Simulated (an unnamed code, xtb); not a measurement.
# C3H3LiMg: which of two structures lies lower

Structure X is `[Li][Mg][C]#CC`, a singlet and structure Y is a singlet given by its coordinates. Both are isolated molecules in the gas phase, relaxed with B3LYP/6-31G*.

X (Å):

```xyz
8

C     0.2863    0.1575    1.0719
C     0.5493    1.0620    1.8599
C     0.8625    2.1381    2.7989
Li   -0.7421   -3.3760   -2.0069
Mg   -0.1543   -1.3560   -0.2479
H     1.2599    1.7449    3.7439
H     1.6142    2.8252    2.3883
H    -0.0277    2.7336    3.0408
```

Y (Å):

```xyz
8

C    -0.1397    0.3791    0.3959
C     0.6349    0.7067    1.3027
C     1.5295    1.0935    2.3929
Li   -1.3590   -0.1387   -1.0424
Mg   -2.2793    0.1869    1.5382
H     2.3319    0.3583    2.5332
H     2.0001    2.0657    2.1996
H     0.9874    1.1744    3.3461
```

Close contacts (Å): C1–C2 1.24, C1–Li4 1.96, C1–Mg5 2.43, C2–C3 1.46, Li4–Mg5 2.76, C3–H6 1.10, C3–H7 1.10, C3–H8 1.10.

Which of the two would you expect CCSD(T)/def2-TZVP electronic energies to favour?

Structure Y; the calculation gives E(Y) − E(X) = −3.1 kcal/mol.

How the difference moves with the method:

```tsv
level	geometry	E(Y) − E(X) (kcal/mol)	departure from the last row (kcal/mol)	job, with rough time for the two
B3LYP/6-31G*	B3LYP/6-31G*	−3.9	−0.8	optimisation, 26 s
HF/def2-TZVP	B3LYP/6-31G*	+2.9	+6.0	part of the CCSD(T) run
MP2/def2-TZVP	B3LYP/6-31G*	−2.9	+0.2	part of the CCSD(T) run
CCSD(T)/def2-TZVP	B3LYP/6-31G*	−3.1		single point, 82 s
```

HF/def2-TZVP puts the two in the other order. The largest departure from CCSD(T)/def2-TZVP is that of HF/def2-TZVP, 6.0 kcal/mol. Levels run at GFN2-xTB geometries aren't shown.

With harmonic frequencies from B3LYP/6-31G* (ideal gas, rigid rotor, one conformer each, 298.15 K, 1 atm): the zero-point term adds +0.2 kcal/mol; ΔH is −3.0 and ΔG −3.1 kcal/mol.

The correlated steps freeze 4 core orbitals; the last core shell of Li and Mg is correlated, in a basis made for valence electrons. Mirror images aren't counted in ΔG. Codes used: unnamed code; the last row on 2 threads of Arm Neoverse V1 on a shared host.

Hardware: 12 timed runs behind this (inputs of 8 atoms), on 2 threads of Arm Neoverse V1. The machines were shared, and the unnamed code was a development build.
